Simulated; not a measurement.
All-electron atom: Fm+ in [Rn] 5f12 7s1.

Calculated with a radial shooting solver on a logarithmic mesh with Libxc functionals: Dirac Kohn-Sham, PBE, spin-unpolarised, spherical densities, point nucleus; open shells fill j = l - 1/2 first.

Energy parts (Ry):
part                        energy
total                  -69846.0081
kinetic                 90596.6207
electron-nucleus      -184999.0062
Hartree                 25679.3512
exchange-correlation    -1122.9737

Orbitals (lengths in bohr, moments of r in powers of bohr; r(max) is where P^2 peaks):
\begin{tabular}{lrrrrrrr}
orbital & occ. & eigenvalue (Ry) & <r> & r(max) & <r^2> & <1/r> & small-component weight \\ \hline
1s1/2 & 2 & -10478.98 & 0.01196 & 0.006885 & 0.0002039 & 145.0 & 1.56e-01 \\
2s1/2 & 2 & -2022.075 & 0.04936 & 0.04243 & 0.002964 & 37.36 & 3.74e-02 \\
2p1/2 & 2 & -1953.579 & 0.03949 & 0.02950 & 0.002003 & 37.16 & 3.75e-02 \\
2p3/2 & 4 & -1523.141 & 0.05089 & 0.03955 & 0.003160 & 25.12 & 3.05e-02 \\
3s1/2 & 2 & -523.7747 & 0.1292 & 0.1205 & 0.01928 & 13.41 & 1.30e-02 \\
3p1/2 & 2 & -492.8982 & 0.1208 & 0.1110 & 0.01718 & 13.27 & 1.29e-02 \\
3p3/2 & 4 & -391.5426 & 0.1412 & 0.1307 & 0.02321 & 10.07 & 1.08e-02 \\
3d3/2 & 4 & -344.8393 & 0.1211 & 0.09984 & 0.01723 & 9.977 & 1.07e-02 \\
3d5/2 & 6 & -325.4077 & 0.1270 & 0.1049 & 0.01880 & 9.396 & 1.03e-02 \\
4s1/2 & 2 & -139.9262 & 0.2788 & 0.2672 & 0.08791 & 5.743 & 4.86e-03 \\
4p1/2 & 2 & -125.7303 & 0.2759 & 0.2626 & 0.08686 & 5.618 & 4.75e-03 \\
4p3/2 & 4 & -98.21561 & 0.3148 & 0.2999 & 0.1126 & 4.524 & 3.95e-03 \\
4d3/2 & 4 & -76.33571 & 0.3084 & 0.2864 & 0.1096 & 4.351 & 3.74e-03 \\
4d5/2 & 6 & -71.46192 & 0.3195 & 0.2967 & 0.1174 & 4.146 & 3.55e-03 \\
4f5/2 & 6 & -42.63001 & 0.3022 & 0.2476 & 0.1062 & 3.908 & 3.21e-03 \\
4f7/2 & 8 & -41.27646 & 0.3075 & 0.2520 & 0.1098 & 3.831 & 3.13e-03 \\
5s1/2 & 2 & -32.43980 & 0.5668 & 0.5436 & 0.3595 & 2.604 & 1.69e-03 \\
5p1/2 & 2 & -26.61083 & 0.5843 & 0.5551 & 0.3836 & 2.486 & 1.58e-03 \\
5p3/2 & 4 & -19.49183 & 0.6660 & 0.6293 & 0.4981 & 2.066 & 1.28e-03 \\
5d3/2 & 4 & -11.09692 & 0.7283 & 0.6660 & 0.6027 & 1.846 & 1.06e-03 \\
5d5/2 & 6 & -10.04732 & 0.7563 & 0.6892 & 0.6501 & 1.764 & 9.90e-04 \\
5f5/2 & 6 & -0.92770 & 1.100 & 0.8181 & 1.506 & 1.228 & 5.20e-04 \\
5f7/2 & 6 & -0.78407 & 1.147 & 0.8359 & 1.656 & 1.185 & 4.89e-04 \\
6s1/2 & 2 & -4.88607 & 1.254 & 1.142 & 1.761 & 1.077 & 4.04e-04 \\
6p1/2 & 2 & -3.16901 & 1.402 & 1.239 & 2.218 & 0.9502 & 3.20e-04 \\
6p3/2 & 4 & -2.09326 & 1.690 & 1.462 & 3.233 & 0.7632 & 2.17e-04 \\
7s1/2 & 1 & -0.70411 & 3.496 & 3.022 & 13.75 & 0.3580 & 4.71e-05 \\
\end{tabular}

The highest occupied level is 7s1/2 at -9.580 eV. The density falls to 0.001 e/bohr^3 at r = 4.36 bohr. Summed over all electrons, <r^2> = 67.23 bohr^2, which gives a Langevin (diamagnetic) susceptibility term of -53.2 x 10^-6 cm^3/mol.

The run behind this took 0.21 s on one thread (processor not recorded).
